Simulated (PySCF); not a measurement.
# Relatives of 3-methylpyridine: gas-phase deprotonation enthalpies (298 K, kJ/mol) at the best site tried

Computed at ωB97X-D3(BJ)/ma-def2-TZVP // PBE0-D3(BJ)/ma-def2-SVP with PySCF (density fitting, grid level 2). The prefix ma- adds one diffuse s and one diffuse p function on all atoms but H. ωB97X-D3(BJ) is ωB97X-V with D3(BJ) in place of VV10. Enthalpies at 298.15 K use unscaled GFN2-xTB harmonic frequencies. These were taken at the GFN2-xTB minima.

Starting point: 3-methylpyridine, `Cc1cccnc1` (C6H7N), 1600 (`[CH2-]c1cccnc1`).

```tsv
molecule	value	change	site or products
4-fluorotoluene, Cc1ccc(F)cc1 (C7H7F)	1618	18	[CH2-]c1ccc(F)cc1
m-xylene, Cc1cccc(C)c1 (C8H10)	1620	20	[CH2-]c1cccc(C)c1
p-xylene, Cc1ccc(C)cc1 (C8H10)	1628	28	[CH2-]c1ccc(C)cc1
```

Gas phase, one low conformer a species, no spin-orbit coupling; the best conformer of a species may have been missed, which can turn small differences round.

**Question.** How does the value change on going from the starting point to `Cc1cccc(F)c1` (C7H7F)?

**Answer.** It falls by 6 to 1594 (`[CH2-]c1cccc(F)c1`).

Run times: 5 timed runs behind this (inputs of 14 to 18 atoms) needed 9.6 to 17 min of wall time each (median 13 min), on one thread of various AMD EPYC, Arm Neoverse and Intel Xeon processors. The hosts were shared with other jobs.
